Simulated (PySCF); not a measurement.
**Structure revision by computed shifts**

A compound C7H15P gives the data below (simulated from a calculation) and was assigned the structure `CCCP1CC(C)C1`.

13C{1H} NMR (computed): δ 151.1 (CH, 2C), 127.6 (CH2, 2C), 33.5 (CH3), 32.0 (CH3), 28.0 (CH3).

1H NMR (500 MHz, computed): δ 6.60 (m, 2H), 5.91 (m, 2H), 5.81 (m, 2H), 1.48 (m, 3H), 0.48 (m, 3H), 0.11 (m, 3H).

Method: PBE0-D3(BJ)/def2-SVP structure, shielding tensors at PBE0/pcSseg-1 (GIAO), in PySCF (a single conformation, averaged over atoms made equivalent by symmetry, fast rotation or ring inversion, isolated molecule, non-relativistic).

δ = σ(ref) − σ, references computed at the same level: TMS for 1H (31.27 ppm), 13C (184.41 ppm).

Question: Compare with the shifts computed for the proposed structure, pairing carbons in order of shift.

Answer: Structure with atom numbers: `[CH3:1][CH2:2][CH2:3][P:4]1[CH2:5][CH:6]([CH3:7])[CH2:8]1`; H(Xn) means a hydrogen on atom n.

```tsv
atom	computed for proposal	given list	difference
C6	36.4	151.1	-114.7
C3	33.3	151.1	-117.8
C5	28.5	127.6	-99.1
C8	28.5	127.6	-99.1
C7	26.4	33.5	-7.1
C2	22.8	32.0	-9.2
C1	18.7	28.0	-9.3
```

The rms difference is 81.8 ppm and the largest -117.8 ppm at C3 (sp3 CH2 bonded to P). The proposal also would give 6 carbon signals, not 5. The carbon types in order of shift don't match either: CH, CH2, CH2, CH2, CH3, CH2, CH3 for the proposal against CH, CH, CH2, CH2, CH3, CH3, CH3 in the data. The proposal doesn't fit.

Question: Which isomer fits?

Answer: `C=C[P@TB12](C)(C)(C)C=C`.

- δC 151.1: alkene CH; an sp2 carbon of a C=C bond.
- δC 127.6: terminal =CH2 carbon; the olefinic region.
- δH 6.60: hydrogen on an alkene CH; a vinylic proton, deshielded by the sp2 carbon and the C=C anisotropy.
- δH 5.91, 5.81: hydrogen on a terminal =CH2 carbon; olefinic region.

Other isomers checked: CCP1CCCCC1 (rms 83.3 ppm).

The data come from this structure; uniqueness wasn't tested.

Splittings by 31P in the carbon and heteronuclear signals aren't shown, as no couplings were computed. Shifts are as computed. Against solution values, carbons near 30 ppm lie about +2 ppm off and those near 130 ppm about +5 ppm. Of 1211 compounds with measured shifts, 218 miss one by over three times the rms of a fit or turn the order of signals round; such compounds aren't used in these exercises. No couplings were computed; multiplicities are counted from neighbouring protons, with m where these are inequivalent, close in shift, in a saturated or five-membered ring or joined by F or P, and br s for small geminal =CH2 splittings.

Cost: 3 timed runs behind this (PBE0/pcSseg-1 NMR shielding; inputs of 23 atoms) took 36 to 49 s of wall time each, on one thread of Arm Neoverse V1 or Intel Xeon 6975P-C. The hosts were shared, so the times are rough.
